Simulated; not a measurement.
## Nudged elastic band run: C$_{33}$O

Input:

```yaml
crystal:
  lattice:
    - [9.864, 0.0, 0.0]
    - [-4.932, 8.542475, 0.0]
    - [0.0, 0.0, 13.0]
  atoms:
    - { symbol: C, position: [0.00168395, -0.00010916, 0.08047261] }
    - { symbol: C, position: [0.16818267, 0.08428, 0.07129746] }
    - { symbol: C, position: [0.00120087, 0.25126357, 0.07132214] }
    - { symbol: C, position: [0.16757866, 0.33438278, 0.07081986] }
    - { symbol: C, position: [0.00085814, 0.50109628, 0.06732571] }
    - { symbol: C, position: [0.16760114, 0.58422719, 0.06765111] }
    - { symbol: C, position: [0.00249803, 0.75126147, 0.0722027] }
    - { symbol: C, position: [0.1684409, 0.83465887, 0.06605739] }
    - { symbol: C, position: [0.25127098, 0.00081926, 0.06766117] }
    - { symbol: C, position: [0.4180188, 0.0839418, 0.06718378] }
    - { symbol: C, position: [0.2512994, 0.25067297, 0.07078541] }
    - { symbol: C, position: [0.41768234, 0.33376888, 0.0712251] }
    - { symbol: C, position: [0.25067588, 0.50075117, 0.07122149] }
    - { symbol: C, position: [0.41717748, 0.58510634, 0.08025481] }
    - { symbol: C, position: [0.25041871, 0.75040519, 0.06596075] }
    - { symbol: C, position: [0.41637434, 0.83379441, 0.071842] }
    - { symbol: C, position: [0.50080035, 0.00116947, 0.07070114] }
    - { symbol: C, position: [0.66821025, 0.08562056, 0.07191985] }
    - { symbol: C, position: [0.50115731, 0.25069334, 0.06763242] }
    - { symbol: C, position: [0.66735861, 0.33355954, 0.06605254] }
    - { symbol: C, position: [0.50206146, 0.50026737, 0.08035828] }
    - { symbol: C, position: [0.66598223, 0.57827864, 0.08520437] }
    - { symbol: C, position: [0.4951771, 0.74902092, 0.08479171] }
    - { symbol: C, position: [0.66147564, 0.84047602, 0.11171008] }
    - { symbol: C, position: [0.75295998, 0.00680633, 0.08490805] }
    - { symbol: C, position: [0.91683632, 0.08475948, 0.08039681] }
    - { symbol: C, position: [0.75160915, 0.25157925, 0.06602785] }
    - { symbol: C, position: [0.91774778, 0.33435952, 0.06772023] }
    - { symbol: C, position: [0.7507384, 0.49949857, 0.07217824] }
    - { symbol: C, position: [0.91809598, 0.58386862, 0.07100266] }
    - { symbol: C, position: [0.75738307, 0.74461908, 0.11223653] }
    - { symbol: C, position: [0.92372312, 0.83600687, 0.08526676] }
    - { symbol: C, position: [0.7090309, 0.7925619, 0.20581287] }
    - { symbol: O, position: [0.70840404, 0.79260269, 0.29818154] }
basis:
  ecutwfc: 420.0
kpoints:
  mp_grid: { grid: [2, 2, 1] }
hamiltonian:
  xc: pbe
  dispersion: d3bj
scf:
  occupations: { method: gaussian, width: 0.05 }
  lower_state_search: "off"
neb:
  images: 5
  f_tol: 0.05
  initial_path: idpp
  max_iterations: 28
  final_atoms:
    - { symbol: C, position: [0.00738306, -0.00538093, 0.11223653] }
    - { symbol: C, position: [0.17372311, 0.08600686, 0.08526676] }
    - { symbol: C, position: [0.00295997, 0.25680632, 0.08490805] }
    - { symbol: C, position: [0.16683631, 0.33475947, 0.08039681] }
    - { symbol: C, position: [0.00160914, 0.50157924, 0.06602785] }
    - { symbol: C, position: [0.16774777, 0.58435951, 0.06772023] }
    - { symbol: C, position: [0.00073839, 0.74949856, 0.07217824] }
    - { symbol: C, position: [0.16809597, 0.83386861, 0.07100266] }
    - { symbol: C, position: [0.25249802, 0.00126146, 0.0722027] }
    - { symbol: C, position: [0.41844089, 0.08465886, 0.06605739] }
    - { symbol: C, position: [0.25168394, 0.24989083, 0.08047261] }
    - { symbol: C, position: [0.41818266, 0.33427999, 0.07129746] }
    - { symbol: C, position: [0.25120086, 0.50126356, 0.07132214] }
    - { symbol: C, position: [0.41757865, 0.58438277, 0.07081986] }
    - { symbol: C, position: [0.25085813, 0.75109627, 0.06732571] }
    - { symbol: C, position: [0.41760113, 0.83422718, 0.06765111] }
    - { symbol: C, position: [0.5004187, 0.00040518, 0.06596075] }
    - { symbol: C, position: [0.66637433, 0.0837944, 0.071842] }
    - { symbol: C, position: [0.50127097, 0.25081925, 0.06766117] }
    - { symbol: C, position: [0.66801879, 0.33394179, 0.06718378] }
    - { symbol: C, position: [0.50129939, 0.50067296, 0.07078541] }
    - { symbol: C, position: [0.66768233, 0.58376887, 0.0712251] }
    - { symbol: C, position: [0.50067587, 0.75075116, 0.07122149] }
    - { symbol: C, position: [0.66717747, 0.83510633, 0.08025481] }
    - { symbol: C, position: [0.74517709, -0.00097909, 0.08479171] }
    - { symbol: C, position: [0.91147563, 0.09047601, 0.11171008] }
    - { symbol: C, position: [0.75080034, 0.25116946, 0.07070114] }
    - { symbol: C, position: [0.91821024, 0.33562055, 0.07191985] }
    - { symbol: C, position: [0.7511573, 0.50069333, 0.06763242] }
    - { symbol: C, position: [0.9173586, 0.58355953, 0.06605254] }
    - { symbol: C, position: [0.75206145, 0.75026736, 0.08035828] }
    - { symbol: C, position: [0.91598222, 0.82827863, 0.08520437] }
    - { symbol: C, position: [0.95903089, 1.04256189, 0.20581287] }
    - { symbol: O, position: [0.95840403, 1.04260268, 0.29818154] }
  order_check: true
```

Run as:

```bash
$ dft run input.yaml --threads 2 --pin off --max-ram 5120MiB --backend cpu --events-out ev --progress --plain --runs-dir out
```

Output, in part (warnings, iteration lines):

```
NEB end point (image 0): max|allowed force component| = 2.188e-2 eV/Å (the criterion of neb.relax_end_points is 1.000e-2)
NEB end point (image 6): max|allowed force component| = 2.188e-2 eV/Å (the criterion of neb.relax_end_points is 1.000e-2)
NEB iter   1: max|band force component| = 3.731e0 eV/Å  barrier→ = 1.2724 eV  barrier← = 1.2724 eV  Δτ_max = 0.1968 Å  (64 SCF iters)
NEB iter   2: max|band force component| = 1.780e0 eV/Å  barrier→ = 0.7928 eV  barrier← = 0.7928 eV  Δτ_max = 0.2000 Å  (47 SCF iters)
NEB iter   3: max|band force component| = 4.227e0 eV/Å  barrier→ = 0.2757 eV  barrier← = 0.2757 eV  Δτ_max = 0.1023 Å  (48 SCF iters)
NEB iter   4: max|band force component| = 4.176e0 eV/Å  barrier→ = 0.0000 eV  barrier← = 0.0000 eV  Δτ_max = 0.1021 Å  (42 SCF iters)
NEB iter   5: max|band force component| = 2.615e0 eV/Å  barrier→ = 0.0000 eV  barrier← = 0.0000 eV  Δτ_max = 0.2000 Å  (42 SCF iters)
NEB iter   6: max|band force component| = 2.420e0 eV/Å  barrier→ = 0.0000 eV  barrier← = 0.0000 eV  Δτ_max = 0.2000 Å  (43 SCF iters)
NEB iter   7: max|band force component| = 2.544e0 eV/Å  barrier→ = 0.0000 eV  barrier← = 0.0000 eV  Δτ_max = 0.1007 Å  (43 SCF iters)
NEB iter   8: max|band force component| = 1.666e0 eV/Å  barrier→ = 0.0000 eV  barrier← = 0.0000 eV  Δτ_max = 0.1013 Å  (40 SCF iters)
NEB iter   9: max|band force component| = 1.107e0 eV/Å  barrier→ = 0.0000 eV  barrier← = 0.0000 eV  Δτ_max = 0.1013 Å  (40 SCF iters)
NEB iter  10: max|band force component| = 8.860e-1 eV/Å  barrier→ = 0.0000 eV  barrier← = 0.0000 eV  Δτ_max = 0.0997 Å  (40 SCF iters)
NEB iter  11: max|band force component| = 5.250e-1 eV/Å  barrier→ = 0.0000 eV  barrier← = 0.0000 eV  Δτ_max = 0.0998 Å  (39 SCF iters)
NEB iter  12: max|band force component| = 3.009e0 eV/Å  barrier→ = 0.0000 eV  barrier← = 0.0000 eV  Δτ_max = 0.0509 Å  (38 SCF iters)
NEB iter  13: max|band force component| = 1.533e0 eV/Å  barrier→ = 0.0000 eV  barrier← = 0.0000 eV  Δτ_max = 0.0995 Å  (38 SCF iters)
NEB iter  14: max|band force component| = 5.913e-1 eV/Å  barrier→ = -2.7302 eV  barrier← = -2.7302 eV  CI = image 5  Δτ_max = 0.1996 Å  (36 SCF iters)
NEB iter  15: max|band force component| = 1.362e0 eV/Å  barrier→ = -2.4656 eV  barrier← = -2.4656 eV  CI = image 5  Δτ_max = 0.2000 Å  (38 SCF iters)
NEB iter  16: max|band force component| = 1.761e0 eV/Å  barrier→ = -2.0605 eV  barrier← = -2.0605 eV  CI = image 5  Δτ_max = 0.2000 Å  (41 SCF iters)
NEB iter  17: max|band force component| = 3.277e0 eV/Å  barrier→ = -1.6698 eV  barrier← = -1.6698 eV  CI = image 5  Δτ_max = 0.2000 Å  (40 SCF iters)
NEB iter  18: max|band force component| = 3.566e0 eV/Å  barrier→ = -0.7484 eV  barrier← = -0.7484 eV  CI = image 5  Δτ_max = 0.2000 Å  (42 SCF iters)
NEB iter  19: max|band force component| = 4.377e0 eV/Å  barrier→ = -0.3706 eV  barrier← = -0.3706 eV  CI = image 5  Δτ_max = 0.1980 Å  (41 SCF iters)
NEB iter  20: max|band force component| = 3.633e0 eV/Å  barrier→ = 0.3317 eV  barrier← = 0.3317 eV  CI = image 5  Δτ_max = 0.2000 Å  (39 SCF iters)
NEB iter  21: max|band force component| = 1.823e0 eV/Å  barrier→ = 0.5665 eV  barrier← = 0.5665 eV  CI = image 5  Δτ_max = 0.1032 Å  (43 SCF iters)
NEB iter  22: max|band force component| = 1.594e0 eV/Å  barrier→ = 0.5678 eV  barrier← = 0.5678 eV  CI = image 5  Δτ_max = 0.1984 Å  (40 SCF iters)
NEB iter  23: max|band force component| = 7.256e-1 eV/Å  barrier→ = 0.5357 eV  barrier← = 0.5357 eV  CI = image 5  Δτ_max = 0.1248 Å  (39 SCF iters)
NEB iter  24: max|band force component| = 7.723e-1 eV/Å  barrier→ = 0.4776 eV  barrier← = 0.4776 eV  CI = image 5  Δτ_max = 0.0626 Å  (36 SCF iters)
NEB iter  25: max|band force component| = 8.175e-1 eV/Å  barrier→ = 0.4406 eV  barrier← = 0.4406 eV  CI = image 5  Δτ_max = 0.0601 Å  (35 SCF iters)
NEB iter  26: max|band force component| = 8.986e-1 eV/Å  barrier→ = 0.3234 eV  barrier← = 0.3234 eV  CI = image 5  Δτ_max = 0.0314 Å  (34 SCF iters)
NEB iter  27: max|band force component| = 9.918e-1 eV/Å  barrier→ = 0.3021 eV  barrier← = 0.3021 eV  CI = image 5  Δτ_max = 0.0629 Å  (34 SCF iters)
NEB iter  28: max|band force component| = 9.332e-1 eV/Å  barrier→ = 0.2760 eV  barrier← = 0.2760 eV  CI = image 5  Δτ_max = 0.1257 Å  (35 SCF iters)
Error: NEB band did not converge after 28 iterations: max|band force component| = 9.33e-1 eV/Å (threshold 5.0e-2); raise `neb.max_iterations` in a new run, which can start from the last band evaluated (`neb.initial_path`, with `crystal.atoms` and `neb.final_atoms` set to its first and last images), …
```

The run ended unconverged. The band didn't meet its force threshold, so its energies are provisional: the largest band force was still 0.93 eV/Å, and over the last iterations the top moved between 0.28 and 0.32 eV. Neighbouring images lie up to 1.8 Å apart, so the band is torn or far too coarse. Inner images lie below an end point, which means an intermediate or an end that isn't the lowest structure nearby. Limits of this set-up: slab without dipole correction.

Final band (atoms are numbered from 1 in the order of the input):

```
image  path coordinate (Å)  energy (eV)  C24–C33 (Å)  C31–C33 (Å)  C1–C33 (Å)
    0                 0.00        0.000         1.47         1.47        3.04
    1                 1.80       -2.953         3.16         3.16        3.65
    2                 3.59       -2.956         3.80         3.80        3.36
    3                 5.39       -2.953         3.48         3.59        3.47
    4                 7.19       -2.956         3.82         3.81        3.30
    5                 8.98        0.276         3.18         3.17        1.49
    6                 9.84        0.000         3.04         3.04        1.47
```

Time of the run: 43 min on 2 threads of Arm Neoverse V1, on a shared host, peak memory 2.9 GiB.
